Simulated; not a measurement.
Values are calculated unless marked as measured or tabulated.
Pb V, 78 electrons, occupied as [Kr] 4d10 4f14 5s1.5 5p6 5d10 6p0.5 (fractional occupations, a model configuration). Code: a radial shooting solver on a logarithmic mesh with Libxc functionals. Model: scalar-relativistic Kohn-Sham, r2SCAN, spin-polarised, spherical densities, finite nucleus; open shells are filled with parallel spins first (spin-orbit coupling, left out, can overturn this in heavy ions); meta-GGA in the generalised Kohn-Sham scheme; Fermi nuclear charge, rms radius 5.5012 fm.

Local quantities along the radius. ELF = 1/(1 + alpha^2) is the electron localisation function; alpha = (tau - tau_W)/tau_unif compares the Pauli kinetic energy density with that of the uniform gas (summed over spins); r v_xc is r times the local exchange-correlation potential of spin up (hartree bohr, multiplicative part alone); s = |grad rho|/(2 (3 pi^2)^(1/3) rho^(4/3)) is the reduced gradient. tau is taken from the large components.

r (bohr)	ELF	alpha	r v_xc	s
0.001743	0.999	0.02786	-0.2171	0.7165
0.002343	0.999	0.03327	-0.2610	0.6571
0.003175	0.998	0.04248	-0.3156	0.6216
0.004269	0.997	0.05821	-0.3779	0.6100
0.00574	0.992	0.08783	-0.4481	0.6206
0.007779	0.978	0.1515	-0.5279	0.6542
0.01046	0.920	0.2941	-0.6112	0.7030
0.01417	0.710	0.6386	-0.6342	0.7333
0.01906	0.406	1.211	-0.5719	0.6432
0.02562	0.351	1.359	-0.7005	0.4038
0.03472	0.581	0.8491	-0.8966	0.2800
0.04669	0.741	0.5919	-1.055	0.3543
0.06327	0.610	0.7993	-1.081	0.4716
0.08507	0.352	1.355	-1.005	0.3741
0.1144	0.534	0.9335	-1.326	0.2071
0.155	0.712	0.6367	-1.513	0.3585
0.2084	0.393	1.242	-1.259	0.4833
0.2824	0.414	1.190	-1.471	0.1602
0.3797	0.718	0.6270	-1.824	0.2878
0.5105	0.544	0.9162	-1.557	0.5502
0.6919	0.303	1.518	-1.367	0.4577
0.9302	0.631	0.7650	-1.502	0.3830
1.261	0.632	0.7634	-1.389	0.6676
1.695	0.329	1.430	-0.9506	1.162
2.279	0.092	3.140	-0.6625	1.985
3.088	0.050	4.354	-0.4751	3.430
4.152	0.020	6.949	-0.2242	8.153
5.628	0.001	38.27	-0.08148	31.85

On this mesh the ELF has minima near r = 0.022, 0.085, 0.24, 0.69 bohr, which separate the shells, and maxima near 0.047 (0.74), 0.16 (0.71), 0.38 (0.72), 1.1 (0.69).

Self-consistent cycle (total energy in hartree, residual of the potential): 1: -20830.12043, 2e+01; 2: -20862.59737, 1e+01; 3: -20871.83687, 1e+00; 4: -20872.02685, 1e+00; 5: -20872.17706, 4e-02; 6: -20872.19258, 2e-02; 7: -20872.19274, 1e-02; 8: -20872.19280, 7e-04; 9: -20872.19280, 3e-05; 10: -20872.19280, 7e-06.

Time and hardware: the calculation behind this needed 0.36 s (wall time) on one thread (processor not recorded).
